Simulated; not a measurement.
Results of a calculation; reference values are marked as such.
Cf13+, 85 electrons, occupied as [Xe] 4f14 5d9 5f4 6s2 6p2 (not the ground configuration). Code: a radial shooting solver on a logarithmic mesh with Libxc functionals. Model: scalar-relativistic Kohn-Sham, BLYP, spin-polarised, spherical densities, finite nucleus; open shells are filled with parallel spins first (spin-orbit coupling, left out, can overturn this in heavy ions); Fermi nuclear charge, rms radius 5.84 fm (estimated from 0.836 A^(1/3) + 0.57 fm).

Normalised radial functions P(r) = r R(r), r in bohr:

r           5d up  6s down  5f down
0.002131   0.0003   0.1455   0.0000
0.003256   0.0009   0.1666   0.0000
0.004976   0.0026   0.1709   0.0000
0.007665   0.0080   0.1381   0.0001
0.01171    0.0230   0.0483   0.0004
0.0179     0.0625  -0.0988   0.0020
0.02757    0.1567  -0.2377   0.0085
0.04212    0.3290  -0.2010   0.0323
0.06437    0.5277   0.1075   0.1059
0.09915    0.4859   0.3552   0.2855
0.1515    -0.1078  -0.0495   0.5499
0.2315    -0.7714  -0.4868   0.6374
0.3566    -0.2313   0.2679   0.1249
0.5449     1.0935   0.5853  -0.7902
0.8327     1.2312  -0.7226  -1.1792
1.283      0.4138  -1.0614  -0.7016
1.96       0.0381  -0.2894  -0.1627
2.995      0.0005  -0.0140  -0.0094

5d up: eigenvalue -359.64 eV, 2 radial nodes at r = 0.143, 0.384 bohr, <r> = 0.743 bohr, 90 % of the charge inside 1.07 bohr. 6s down: eigenvalue -257.49 eV, 5 radial nodes at r = 0.0137, 0.0571, 0.147, 0.320, 0.675 bohr, <r> = 1.14 bohr, 90 % of the charge inside 1.59 bohr. 5f down (empty): eigenvalue -219.04 eV, 1 radial node at r = 0.379 bohr, <r> = 0.897 bohr, 90 % of the charge inside 1.33 bohr.

Time and hardware: the run behind this needed 0.24 s of wall time on one thread (processor not recorded).
